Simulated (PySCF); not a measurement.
**Broadened absorption spectrum of C5H8F3NO**

Species: C5H8F3NO.
Z-matrix (Å and degrees, PBE0-D3(BJ)/def2-SVP geometry), rows numbered from 1:
```
C 
C   1  1.5155
C   2  1.5164  1  112.58
O   3  1.2125  2  123.35  1    15.08
N   3  1.3709  2  114.48  1  -166.79
C   5  1.4288  3  121.47  2   175.81
C   6  1.5126  5  111.75  3  -107.96
F   7  1.3326  6  110.95  5  -177.95
F   7  1.3308  6  112.10  5    60.90
F   7  1.3433  6  110.53  5   -58.69
H   1  1.0993  2  110.93  3  -176.79
H   1  1.0986  2  110.46  3   -56.08
H   1  1.0997  2  111.06  3    62.65
H   2  1.1048  1  110.67  3   119.68
H   2  1.1036  1  111.38  3  -122.93
H   5  1.0116  3  119.22  2     7.09
H   6  1.0992  5  107.59  3    11.34
H   6  1.1020  5  112.26  3   131.10
```

Computed with TDDFT CAM-B3LYP/def2-SVPD, vertical, gas phase, core orbitals frozen in the response in PySCF.

Computed states:

```
state  E (eV)       f
   S1    5.81  0.0008
   S2    7.22  0.0013
   S3    7.41   0.092
   S4    7.49   0.108
   S5    8.16  0.0023
   S6    8.29   0.027
   S7    8.50  0.0046
   S8    8.63   0.017
   S9    8.84  0.0092
  S10    9.02   0.015
```

Broadening: Gaussians 0.4 eV wide at half height, area fixed by f = 4.319×10⁻⁹ ∫ε dν̃. The width is an assumption, not a result. The curve ends short of the highest state used, and states not computed would add to its high-energy end.

Problem. Give the broadened spectrum and its maxima.

Solution. 
```csv
E (eV),ε (L mol⁻¹ cm⁻¹)
5.21,0
5.28,0
5.36,2
5.43,4
5.51,11
5.58,21
5.66,36
5.73,47
5.81,53
5.88,48
5.96,35
6.03,23
6.10,12
6.18,5
6.25,2
6.33,0
6.40,0
6.48,0
6.55,0
6.63,0
6.70,2
6.78,10
6.85,39
6.93,159
7.00,468
7.08,1348
7.15,2898
7.22,5340
7.30,8865
7.37,11660
7.45,13123
7.52,12262
7.60,9323
7.67,6175
7.75,3180
7.82,1541
7.90,696
7.97,579
8.05,878
8.12,1340
8.19,1824
8.27,2211
8.34,2325
8.42,2261
```

Maxima: 213 nm (5.81 eV), ε about 53, made up of S1 (100%); 166 nm (7.46 eV), ε about 13000, made up of S3 (46%) and S4 (54%); 149 nm (8.35 eV), ε about 2300, made up of S6 (74%) and S8 (13%) (ε in L mol⁻¹ cm⁻¹; maxima over ε = 5, shares over 10%).

Problem. On this curve, what absorbance would a 10⁻³ mol/L sample give at 222 nm over a 1 cm path?

Solution. 222 nm is 5.585 eV, where ε is about 22 L mol⁻¹ cm⁻¹, so A = ε c l ≈ 0.022 (Beer–Lambert, with the gas-phase spectrum and the assumed width).

Problem. Coming from long wavelengths, where does ε first pass 100 L mol⁻¹ cm⁻¹?

Solution. At about 180 nm (6.90 eV), 1.09 eV above S1.

Problem. What would ε be at 7.46 eV, the highest of these maxima, with half the width (0.2 eV)?

Solution. About 24200 L mol⁻¹ cm⁻¹ against 13100, a factor of about 1.8; a lone state at its own centre would give exactly 2.

All these states lie below the vertical ionisation energy of 10.06 eV (ΔSCF).

On one thread of an Arm Neoverse V1, no GPU, on a shared host, this took 6.5 min of wall time.

One conformer stands for the species.
